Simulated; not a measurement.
Consider the hydrogenolysis of a Ge–N bond: `C=[N][GeH]([F])[Cl]` + H₂ → `[F][GeH2][Cl]` + `C=N`.

Computed with an electronic-structure code on PBE0-D4/def2-TZVP structures; ΔE is electronic, products minus reactants. CBS: MP2 limit from def2 TZ/QZ plus the TZ coupled-cluster correction, frozen cores. This one scheme is used for every species. DFT in def2-TZVPP. For Ge outer-core shells are correlated without core-valence functions, which leaves a few kJ/mol of doubt a bond. Scalar relativity is left out up to krypton. One conformer a species, not always the lowest.

`C=[N][GeH]([F])[Cl]`:

Cartesian coordinates in Å:
```
C 0.447 -0.834 1.243
N -0.216 -0.972 0.181
Ge -0.498 0.442 -0.953
F 0.288 0.029 -2.431
Cl 0.451 2.237 -0.259
H 0.596 -1.703 1.892
H 0.903 0.107 1.581
H -1.971 0.696 -1.253
```

H₂:

```xyz
2

H     0.003   -0.364   -0.080
H    -0.003    0.364    0.080
```

`[F][GeH2][Cl]`:

```xyz
5

F     1.146   -1.142   -0.489
Ge    0.032    0.016    0.150
Cl   -1.204    0.625   -1.478
H     0.853    1.212    0.631
H    -0.826   -0.710    1.186
```

`C=N`:

Cartesian coordinates in Å:
```
C -0.200 0.333 -0.037
N -0.081 -0.868 0.327
H 0.582 0.917 -0.535
H -1.145 0.848 0.149
H 0.845 -1.230 0.096
```

```csv
species,revPBE energy (Eh)
`C=[N][GeH]([F])[Cl]`,-2731.56335
H₂,-1.17659
`[F][GeH2][Cl]`,-2638.10090
`C=N`,-94.64315
```

Q: Work out ΔE.

A: ΔE = (-2638.10090) + (-94.64315) − (-2731.56335) − (-1.17659) = -0.00411 Eh = -10.8 kJ/mol. CCSD(T)/CBS gives +0.1 kJ/mol.

Largest T1 diagnostic among the species: 0.012.

In def2-TZVPP, CCSD(T) changes the Hartree–Fock value by +20.5 kJ/mol (the triples alone add +5.9 kJ/mol) and MP2 changes it by +29.5 kJ/mol. From BLYP to BHLYP (50 % exact exchange), in def2-TZVPP and without D4, ΔE moves by −4.5 kJ/mol.

Wall times of runs on species here (2 to 8 atoms): PBE0-D4/def2-TZVPP single point (4 runs), 0.05 to 1.9 s each; CCSD(T)/def2-TZVPP single point (4 runs), 0.1 to 39 s each; PBE0-D4/def2-TZVP relaxation (4 runs), 0.15 to 28 s each; PBE0-D4/def2-TZVP vibrational analysis (4 runs), 0.15 to 76 s each. They ran on 2 to 4 threads of Intel Xeon 6975P-C (where recorded). Some hosts were shared, and the program was a development build.
